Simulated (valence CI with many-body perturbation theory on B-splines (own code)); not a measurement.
# Mc CX: key properties

Level of theory: relativistic CI+MBPT: four valence electrons over a frozen Dirac-Fock core [He], radial functions for each j: 11 s, 11 p, 10 d, 8 f, 5 g, 2 h, with the one-electron correlation potential Σ1, the two-electron term Σ2, the three-electron term Σ3, Breit, model QED; selected CI, second order for the rest, scaled by the run's own slope (own B-spline code, finite nucleus).

The last digits are not significant, and no measured levels were compared; by estimate large intervals hold to a few tenths of a per cent, small ones and those within an open d or f shell to about a per cent. Among the levels kept, up to 2000 cm⁻¹ of a level comes from second order outside the variational space, and about a tenth of that is noise between levels of different J, which matters for small intervals. The start configuration was taken from a lighter ion of the sequence.

Levels are named by their leading jj configuration (3d3/2^4 stands for four electrons in 3d with j = 3/2), which in mixed levels can hold well under half, so a name can repeat and another be missing.

Rates and lifetimes use the calculated energies. Strong lines usually hold to 10 to 20 %, long lifetimes can be off by a factor of two.

(1) What is the ground level?

(2) How well does LS coupling describe the low levels?

(3) Name the longest-lived excited levels whose lifetime is computed, and their main decay.

(4) Among levels below 375410 × 10³ cm⁻¹, which E1 lines absorb most strongly from the ground level?

(5) Where does the other parity begin?

(6) What is the ionisation energy?

Answers

(1) (2s^2 2p1/2^2) J=0, composition 67 % 2s2.2p2 3P + 33 % 2s2.2p2 1S.

(2) Among the lowest 20 levels the leading LS term, summed over configurations, holds 67 % on average. For single configurations the figures are 67 % in LS and 100 % in jj coupling. Terms mix most in the J = 1 level at 110980 × 10³ cm⁻¹, where the leading one holds 33 %.

(3) (2s 2p1/2^2 2p3/2) J=2 at 109560 × 10³ cm⁻¹ lives 5.79 ps, mostly by M2 to (2s^2 2p1/2^2) J=0; (2s^2 2p1/2 2p3/2) J=2 at 105520 × 10³ cm⁻¹ lives 2.18 ps, mostly by E2 to (2s^2 2p1/2^2) J=0.

(4) to (2s^2 2p1/2 3d3/2) J=1 at 0.03322 nm, f = 0.708; to (2s 2p1/2^2 2p3/2) J=1 at 0.09011 nm, f = 0.642; to (2s 2p1/2^2 3p1/2) J=1 at 0.03671 nm, f = 0.278.

(5) At (2s 2p1/2^2 2p3/2) J=2, 109560 × 10³ cm⁻¹.

(6) 56737 eV.

Timing: a run of the calculation behind this took 1.8 min (wall time) on one thread of Arm Neoverse V2. The host was shared with other jobs, which can slow a run.
